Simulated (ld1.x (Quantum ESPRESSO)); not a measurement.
**niobium: excitation energies, all-electron against PAW**

ld1.x (Quantum ESPRESSO) 7.5 input, shortened:

```
&input
   title='Nb', zed=41., rel=1, dft='BLYP', iswitch=3,
   config='[Kr] 4d4 5s1 5p0'
 /
 &inputp
   pseudotype=3, lpaw=.true., tm=.true., lloc=-2, rcloc=1.85,
   nlcc=.true., new_core_ps=.true., rcore=1.15,
   which_augfun='BESSEL', rmatch_augfun=1.75
 /
6
4S  1  0   2.00   0.00  1.75  2.25  0.0
5S  2  0   1.00   0.00  1.75  2.25  0.0
4P  2  1   6.00   0.00  2.00  2.10  0.0
5P  3  1   0.00   0.00  2.00  2.10  0.0
4D  3  2   4.00   0.00  1.85  3.24  0.0
4D  3  2   0.00   3.30  1.85  3.24  0.0
 &test
   configts(1)='4s2 4p6 4d4 5s1 5p0'
 /
```

Energies are relative to the spin-unpolarised reference configuration 4s2 4p6 4d4 5s1 5p0; without spin polarisation the order of configurations can differ from experiment. Not all tests gave a result: 1 of 7 tests not solved or not reliable. Left out of the table: 4s2 4p6 4d4.5 5s0.5 5p0 (pseudo-atom not self-consistent, printed error -27.3 eV).

Its overlap operator is not positive definite in a basis up to 400 Ry (lowest eigenvalue s -1.37), so the file is unfit for use: the generalised eigenproblem breaks down once the basis is large enough, and its test numbers describe a broken file.

| valence configuration | charge | ΔE all-electron (eV) | error AE − PS (meV) |
| --- | --- | --- | --- |
| 4s2 4p6 4d4 5s0 5p0 | +1 | 6.669 | -3.8 |
| 4s2 4p6 4d3 5s0 5p0 | +2 | 20.660 | -22 |
| 4s2 4p6 4d2 5s0 5p0 | +3 | 45.307 | -43 |
| 4s2 4p6 4d3 5s2 5p0 | 0 | -0.578 | +126 |
| 4s1 4p6 4d4 5s1 5p0 | +1 | 63.902 | +10 |
| 4s2 4p6 4d4 5s0 5p1 | 0 | 2.977 | -3.1 |

Levels in the configuration 4s2 4p6 4d4 5s0 5p1:

```csv
level,all-electron (eV),pseudo (eV)
4s,-59.512,-59.497
4p,-35.614,-35.600
4d,-4.056,-4.063
5p,-1.672,-1.671
```

The ghost test of this file was not conclusive.

Cost: the run behind this needed 5.6 s of wall time on one thread (processor not recorded).
